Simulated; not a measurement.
Reaction (hydrogenolysis of a B–N bond): `NBOCN` + H₂ → `BOCN` + NH₃

Computed with an electronic-structure code on PBE0-D4/def2-TZVP structures; ΔE is electronic, products minus reactants. CBS: MP2 limit from def2 TZ/QZ plus the TZ coupled-cluster correction, frozen cores. This one scheme is used for every species. DFT in def2-TZVPP. B3LYP here is the variant with VWN-RPA as its local correlation; programs differ in this. One conformer a species, not always the lowest.

```tsv
level	ΔE (kcal/mol)
B3LYP-D4	19.5
PBE	18.6
r2SCAN	20.3
r2SCANh	20.2
r2SCAN0	20.1
MP2/def2-QZVPP	20.0
HF/CBS(def2)	16.9
MP2/CBS(def2)	20.1
```

Question: What does CCSD(T)/CBS give? (An estimate is asked.)

Answer: Computed: +18.9 kcal/mol. The listed levels differ from it by 0.6, -0.3, 1.4, 1.3, 1.2, 1.1, -2.0, 1.2 kcal/mol.

Largest T1 diagnostic among the species: 0.013.

Leaving LDA and LC-ωPBE aside and taking each functional with its dispersion term where it has one, the values, not all of them listed here, spread over 1.8 kcal/mol, from B2PLYP to r2SCAN-D4. LDA lies +3.6 kcal/mol from PBE without D4. In def2-TZVPP, CCSD(T) changes the Hartree–Fock value by +1.8 kcal/mol (the triples alone add +0.5 kcal/mol) and MP2 changes it by +3.0 kcal/mol. From BLYP to BHLYP (50 % exact exchange), in def2-TZVPP and without D4, ΔE moves by +0.9 kcal/mol.

CCSD(T)/CBS has its own doubt, a few kJ/mol and more with outer-core shells, so smaller differences from it don't rank the levels.

Wall times of runs on species here (2 to 12 atoms): PBE0-D4/def2-TZVPP single point (4 runs), 0.05 to 3.1 s each; r2SCAN-D4/def2-TZVPP single point (4 runs), 0.2 to 4.8 s each; MP2/def2-QZVPP single point (2 runs), 20 to 22 s each; PBE0-D4/def2-TZVP vibrational analysis (4 runs), 0.15 s to 2.2 min each. They ran on 2 to 4 threads of AMD EPYC 7R13 or Arm Neoverse V1 (where recorded). Some hosts were shared, so the times are rough. The program was a development build.
